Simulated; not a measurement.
Reactions of C3H9GeN (`C[CH](C)[Ge][NH2]`).

Calculated with an electronic-structure code (gas phase, PBE0-D4/def2-TZVP geometries, no zero-point term in ΔE). CCSD(T)/CBS is the MP2 limit (def2-TZVPP, def2-QZVPP) plus CCSD(T) − MP2 in def2-TZVPP, frozen cores. This one scheme is used for every species, atoms too. For atomizations the MP2-based limit and the directly extrapolated one differ by several kJ/mol either way, and by 10 to 25 for some Ge, Se and Sn compounds, so smaller differences from it don't rank the levels. No spin–orbit coupling; open shells (•) take unrestricted orbitals. Spin–orbit coupling would lower the free atoms: a little for C; clearly for Ge. For Ge outer-core shells are correlated without core-valence functions, so the limit isn't a true one: a few kJ/mol of doubt a bond, and 10 to 20 or more in all where bonds break to atoms. Scalar relativity is left out up to krypton. One conformer a species, not always the lowest.

| reaction | CCSD(T)/CBS(def2) (eV) |
| --- | --- |
| `C[CH](C)[Ge][NH2]` + H₂ → `C[CH2][Ge][NH2]` + CH₄ | ? |
| `C[CH](C)[Ge][NH2]` + H₂S → `[NH2][Ge][SH]` + `CCC` | -1.26 |
| `C[CH](C)[Ge][NH2]` + `C[SiH](N)S` → `CN[SiH](C)S` + `C[CH2][Ge][NH2]` | 0.41 |
| `C[CH](C)[Ge][NH2]` + `O[SiH]` → `CO[SiH]` + `C[CH2][Ge][NH2]` | 0.51 |
| `C[CH](C)[Ge][NH2]` → 3 C• + Ge• + 9 H• + N• | 53.65 |
| `C[CH](C)[Ge][NH2]` + `[SH][GeH]([Cl])[Cl]` → `[CH3][Ge]([SH])([Cl])[Cl]` + `C[CH2][Ge][NH2]` | -0.57 |
| `C[CH](C)[Ge][NH2]` + CH₃SH → `C[S][Ge][NH2]` + `CCC` | -1.25 |
| `C[CH](C)[Ge][NH2]` + `BO` → `BOC` + `C[CH2][Ge][NH2]` | ? |

**Question.** Fill in the missing values. (Best estimate.)

**Answer.** The program gave: `C[CH](C)[Ge][NH2]` + H₂ → `C[CH2][Ge][NH2]` + CH₄: -0.72 eV; `C[CH](C)[Ge][NH2]` + `BO` → `BOC` + `C[CH2][Ge][NH2]`: +0.50 eV.

Largest T1 diagnostic: 0.016, for `O[SiH]`.

Wall times of runs on species here (2 to 14 atoms): PBE0-D4/def2-TZVPP single point (17 runs), 0.05 to 6.5 s each on 2 to 8 threads; PBE0-D4/def2-TZVP vibrational analysis (15 runs), 0.15 s to 4.4 min each on 2 to 8 threads, plus one NVIDIA H100 GPU for one of the runs. They ran on various AMD EPYC, Arm Neoverse and Intel Xeon processors (where recorded). Some hosts and some GPUs were shared with other jobs. The program was a development build.
